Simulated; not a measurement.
Values are calculated unless marked as measured or tabulated.
Species: Th LXIII. Configuration: [Ar] 3d10.

Level of theory: Dirac Kohn-Sham, exchange-only PBE, spin-unpolarised, spherical densities, finite nucleus; Fermi nuclear charge, rms radius 5.7848 fm (a radial shooting solver on a logarithmic mesh with Libxc functionals).

Energy parts (eV):
total: -630540.36
kinetic: 776749.95
electron-nucleus: -1495841.47
Hartree: 96967.52
exchange: -8416.37

Orbitals (lengths in bohr, moments of r in powers of bohr):
orbital,occ.,eigenvalue (eV),<r^2>,<1/r>,small-component weight
1s1/2,2,-113581.7,0.0002786,117.8,1.21e-01
2s1/2,2,-24131.47,0.004098,29.74,2.85e-02
2p1/2,2,-23433.94,0.002831,29.71,2.87e-02
2p3/2,4,-19979.01,0.003984,22.28,2.45e-02
3s1/2,2,-8685.898,0.02551,11.10,1.02e-02
3p1/2,2,-8376.563,0.02283,11.01,1.01e-02
3p3/2,4,-7545.341,0.02828,9.050,8.95e-03
3d3/2,4,-7064.811,0.02104,8.925,8.77e-03
3d5/2,6,-6890.481,0.02247,8.521,8.48e-03

The highest occupied level is 3d5/2 at -6890.5 eV. The electron density at the nucleus is 5.166e+06 e/bohr^3. The density falls to 0.001 e/bohr^3 at r = 0.52 bohr. Summed over all electrons, <r^2> = 0.4592 bohr^2, which gives a Langevin (diamagnetic) susceptibility term of -0.364 x 10^-6 cm^3/mol.

Time and hardware: the run behind this needed 0.06 s (wall time) on one thread (processor not recorded).
